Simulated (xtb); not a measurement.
H2Al2Br4O2, singlet, geometry from GFN2-xTB (such geometries of metal compounds can be far from the true shape); GFN2-xTB with ALPB(water) run with xtb 6.7.1.

This input is right and runs as meant.

The xtb input:
```
$ xtb mol.xyz --gfn 2 --chrg 0 --uhf 0 --alpb water --json

# file mol.xyz
10

Al     1.38701009     0.11233552    -0.00946622
Al    -1.38701009    -0.11233552     0.00946622
O     -0.09847626     1.21491156    -0.01160430
H     -0.17618393     2.17359896    -0.02076126
Br     2.46872936     0.21877286     1.95431315
Br     2.44502965     0.17919805    -1.98784913
O      0.09847626    -1.21491156     0.01160430
H      0.17618393    -2.17359896     0.02076126
Br    -2.44502965    -0.17919805     1.98784913
Br    -2.46872936    -0.21877286    -1.95431315
```

It converges to -28.14047 Eh.

Edit:
```diff
 # file mol.xyz
-10
+9
-H     -0.17618393     2.17359896    -0.02076126
```

Predict the outcome of the edited job.

The line of atom 4 (H) was lost. The run ends without an error, but with the wrong result: -27.54766 Eh against -28.14047 Eh for the correct input (372.0 kcal/mol). Signs: gap 6.14 eV in place of 5.46 eV; gradient norm 0.108 Eh/bohr in place of 0.030 Eh/bohr.

Edit:
```diff
-Br    -2.46872936    -0.21877286    -1.95431315
+Br   -1.71152587   -0.14426672   -0.57966759
```

What happens when this is run?

Atom 10 was placed far too close to atom 2. The run ends without an error, but with the wrong result: 71.80650 Eh against -28.14047 Eh for the correct input (99.95 Eh). Signs: gap 5.35 eV in place of 5.46 eV; gradient norm 365.613 Eh/bohr in place of 0.030 Eh/bohr.

Edit:
```diff
-$ xtb mol.xyz --gfn 2 --chrg 0 --uhf 0 --alpb water --json
+$ xtb mol.xyz --gfn 2 --chrg 1 --uhf 0 --alpb water --json
```

Predict the outcome of the edited job.

The charge was typed as 1. The run ends without an error, but with the wrong result: -27.75811 Eh against -28.14047 Eh for the correct input (239.9 kcal/mol). Signs: gap 5.60 eV in place of 5.46 eV; gradient norm 0.090 Eh/bohr in place of 0.030 Eh/bohr.

Edit:
```diff
-$ xtb mol.xyz --gfn 2 --chrg 0 --uhf 0 --alpb water --json
+$ xtb mol.xyz --gfn 2 --chrg 0 --uhf 0 --alpb acetonitile --json
```

What happens when this is run?

The solvent name is misspelt. The program stops before any SCF cycle: `-1- solv_model_loadInternalParam: solvent: 'acetonitile' is not parametrized`.
